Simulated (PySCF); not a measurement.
C2H5ClO2Si.
Atom-mapped SMILES: `[OH:1][Si@@H:2]1[O:3][CH2:4][C@@H:5]1[Cl:6]` (hydrogens: H7 on O1; H8 on Si2; H9, H10 on C4; H11 on C5)

Computed by this run: PySCF 2.14.0, PBE0-D3(BJ)/def2-SVP geometry optimisation, gas phase; density fitting, grid level 1; the optimiser is geomeTRIC in internal coordinates, started from a GFN2-xTB structure with every atom displaced at random (about 0.01 Å).

Geometry at step 0:
```
atom  x, y, z in Å
O1      2.3596   -0.2828    0.1621
Si2     0.8136   -0.5431    0.5968
O3     -0.1748   -1.2996   -0.5107
C4     -1.1461   -0.2996   -0.5774
C5     -0.5658    0.7678    0.3058
Cl6    -0.0959    2.2351   -0.5947
H7      2.5750    0.1437   -0.6798
H8      0.9235   -1.1418    1.9010
H9     -1.3270    0.0003   -1.5933
H10    -2.1112   -0.7101   -0.1616
H11    -1.2127    1.1043    1.1361
```

Task: Give the atomic forces at this geometry.

Result: 
| atom | Fx (eV/Å) | Fy (eV/Å) | Fz (eV/Å) |
| --- | --- | --- | --- |
| O1 | 0.577 | 0.235 | -0.424 |
| Si2 | -0.437 | 0.880 | -0.317 |
| O3 | 0.825 | -1.457 | -0.434 |
| C4 | -1.722 | -0.812 | 0.824 |
| C5 | 0.229 | 0.849 | 0.715 |
| Cl6 | 0.225 | 0.179 | -0.055 |
| H7 | -0.177 | -0.107 | 0.267 |
| H8 | 0.015 | -0.443 | 0.752 |
| H9 | -0.144 | 0.412 | -0.916 |
| H10 | 0.438 | 0.416 | -0.286 |
| H11 | 0.172 | -0.153 | -0.125 |

The largest, 2.07 eV/Å, acts on C4; the rms over all components is 0.621 eV/Å. The forces sum to zero within rounding, as they must for an isolated molecule in no field.

Task: Give the force on C4 in Eh/bohr and in nN.

Result: 2.074 eV/Å ÷ 51.422 = 0.04033 Eh/bohr, and 2.074 eV/Å × 1.602 = 3.32 nN.

Task: How far is this geometry from the end of the optimisation?

Result: 0.152 eV above it, and 0.162 Å rms away after alignment. The bonds farthest from their final lengths, with half the difference of the two atoms' forces along the bond (positive lengthens):

```json
{"bond": "Si2–H8", "now (Å)": "1.439", "final (Å)": "1.479", "force along bond (eV/Å)": "+0.78"}
{"bond": "C4–C5", "now (Å)": "1.502", "final (Å)": "1.540", "force along bond (eV/Å)": "+0.93"}
{"bond": "O3–C4", "now (Å)": "1.396", "final (Å)": "1.434", "force along bond (eV/Å)": "+1.09"}
{"bond": "C4–H9", "now (Å)": "1.075", "final (Å)": "1.102", "force along bond (eV/Å)": "+0.86"}
{"bond": "C4–H10", "now (Å)": "1.128", "final (Å)": "1.104", "force along bond (eV/Å)": "-1.35"}
{"bond": "Si2–C5", "now (Å)": "1.925", "final (Å)": "1.904", "force along bond (eV/Å)": "-0.33"}
```

The angle farthest from its final value is O1–Si2–C5, 122.1° against 115.1°.

Of the 6 listed bonds off by 0.010 Å or more, this force points towards the final length in 6.

The cost below is that of the whole optimisation. Hardware: one thread of an Arm Neoverse V1, shared host with 32 logical CPUs at a one-minute load of 26. Cost: 45 s of wall time, 0.51 GiB resident at most.
